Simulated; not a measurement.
Input and output for In(PMe3)H3 (C3H12InP).

```yaml
crystal:
  periodic: [false, false, false]
  atoms:
    - {symbol: C, position_ang: [0.680924, 1.516283, 0.843289]}
    - {symbol: C, position_ang: [-1.670649, -0.170214, 0.809583]}
    - {symbol: C, position_ang: [0.965792, -1.363701, 0.834068]}
    - {symbol: In, position_ang: [0.027756, 0.015659, -2.651522]}
    - {symbol: P, position_ang: [0.000615, -0.002423, 0.053761]}
    - {symbol: H, position_ang: [0.643911, 1.457150, 1.950612]}
    - {symbol: H, position_ang: [0.097290, 2.393323, 0.500500]}
    - {symbol: H, position_ang: [1.730371, 1.655442, 0.516586]}
    - {symbol: H, position_ang: [-2.308519, 0.668244, 0.466794]}
    - {symbol: H, position_ang: [-2.131790, -1.115153, 0.460546]}
    - {symbol: H, position_ang: [-1.623733, -0.169147, 1.918124]}
    - {symbol: H, position_ang: [0.566916, -2.336911, 0.485987]}
    - {symbol: H, position_ang: [2.022125, -1.290885, 0.508112]}
    - {symbol: H, position_ang: [0.916980, -1.319801, 1.941658]}
    - {symbol: H, position_ang: [1.768672, 0.020191, -2.874521]}
    - {symbol: H, position_ang: [-0.840982, 1.527269, -2.857523]}
    - {symbol: H, position_ang: [-0.845656, -1.485315, -2.906037]}
basis:
  gaussian: {orbitals: def2-mTZVPP}
hamiltonian: {xc: {name: PBE0}, dispersion: d4}
output: {forces: true}
```

```sh
$ dft run in.yaml --threads 4 --pin off --events-out ev --progress --plain --max-ram 4787MiB
```

It prints (some lines left out):

```
Functional definition: PBE0
1792 factors; integrals over basis functions are off by at most 1.3e-3 eV
mean field evaluation 1: about -17754.4730 eV, gradient 6.0e1 eV
mean field evaluation 2: about -17752.5597 eV, gradient 6.4e1 eV
mean field evaluation 4: about -17762.5988 eV, gradient 1.4e0 eV
mean field evaluation 8: about -17762.7877 eV, gradient 1.4e-1 eV
mean field evaluation 16: about -17762.7877 eV, gradient 1.7e-5 eV
mean field -17762.78772815 eV, -652.7704089597 hartree, gradient 1.7e-5 eV, S^2 0.000000; 0 other end points of the search recorded, 0 dependent functions left out
reference -17762.78778268 eV, -652.7704109636 hartree; 33, 33 occupied and 147, 147 virtual orbitals, 1792 factors
Total energy: -17763.15107295 eV, -652.7837616345 hartree
Atom 0 at     0.680924     1.516283     0.843289 Å, force     0.098927     0.221799     0.101070 eV/Å
Atom 1 at    -1.670649    -0.170214     0.809583 Å, force    -0.244531    -0.024100     0.095439 eV/Å
Atom 2 at     0.965792    -1.363701     0.834068 Å, force     0.138536    -0.194408     0.109161 eV/Å
Atom 3 at     0.027756     0.015659    -2.651522 Å, force    -0.008524     0.009290     0.067528 eV/Å
Atom 4 at     0.000615    -0.002423     0.053761 Å, force     0.009849    -0.014249     0.206552 eV/Å
Atom 5 at     0.643911     1.457150     1.950612 Å, force     0.014828     0.022871    -0.537303 eV/Å
Atom 6 at     0.097290     2.393323     0.500500 Å, force     0.270412    -0.410931     0.167628 eV/Å
Atom 7 at     1.730371     1.655442     0.516586 Å, force    -0.490227    -0.069367     0.159692 eV/Å
Atom 8 at    -2.308519     0.668244     0.466794 Å, force     0.300090    -0.389145     0.167697 eV/Å
Atom 9 at    -2.131790    -1.115153     0.460546 Å, force     0.218802     0.440845     0.170204 eV/Å
Atom 10 at    -1.623733    -0.169147     1.918124 Å, force    -0.015913     0.000748    -0.538242 eV/Å
Atom 11 at     0.566916    -2.336911     0.485987 Å, force     0.181795     0.457034     0.169083 eV/Å
Atom 12 at     2.022125    -1.290885     0.508112 Å, force    -0.495397    -0.030255     0.158537 eV/Å
Atom 13 at     0.916980    -1.319801     1.941658 Å, force     0.022151    -0.019588    -0.536252 eV/Å
Atom 14 at     1.768672     0.020191    -2.874521 Å, force    -0.190829    -0.001259     0.017911 eV/Å
Atom 15 at    -0.840982     1.527269    -2.857523 Å, force     0.090915    -0.160262     0.002348 eV/Å
Atom 16 at    -0.845656    -1.485315    -2.906037 Å, force     0.099116     0.160976     0.018948 eV/Å
Dipole moment:    -0.010459    -0.009915     1.199990 e Å
```

It took 4.9 s on 4 threads of Arm Neoverse V1 on a shared host, peak host memory 0.55 GiB.

In the def2 sets In takes a core potential; there is no spin–orbit coupling.
